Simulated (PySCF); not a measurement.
Job for PySCF: U-HF/6-31G* on BH6N (SMILES B.N), a point of a bond scan (R = 2.337 Å).

```python
from pyscf import gto, scf, dft, mp
from pyscf.data.elements import chemcore

mol = gto.M(
    atom='''
    B     0.24110658    0.71646625    0.54143343
    H     1.06053104    0.26654095    1.30683230
    H     0.69017431    1.54276761   -0.21704457
    H    -0.78508878    1.06009332    1.07861883
    N    -0.18885986   -0.56121119   -0.42410721
    H    -1.09396961   -2.30092420    0.84634876
    H     0.61665346   -0.92530833   -0.92480236
    H    -0.88339810   -0.28033829   -1.11028583
    ''',
    basis='6-31g*',
    cart=True,
    charge=0, spin=0, verbose=3, max_memory=1800)
mf = scf.UHF(mol)
mf.conv_tol = 1e-8
mf.max_cycle = 100
mf.init_guess_breaksym = True
mf.kernel()
if not mf.converged:
    mf = mf.newton().run(mf.mo_coeff, mf.mo_occ)
for _ in range(4):
    mo, _, stable, _ = mf.stability(return_status=True)
    if stable:
        break
    mf.kernel(mf.make_rdm1(mo, mf.mo_occ))
```

Output:

```
converged SCF energy = -82.3616284020895  <S^2> = 2.0869404e-09  2S+1 = 1
<class 'pyscf.scf.uhf.UHF'> wavefunction has an internal instability
converged SCF energy = -82.4648237166276  <S^2> = 0.94877329  2S+1 = 2.1897701
<class 'pyscf.scf.uhf.UHF'> wavefunction is stable in the internal stability analysis
```

The run converged. Its determinant has ⟨S²⟩ = 0.95, a mixture of spin states.

Cost: roughly 2.2 core-seconds.
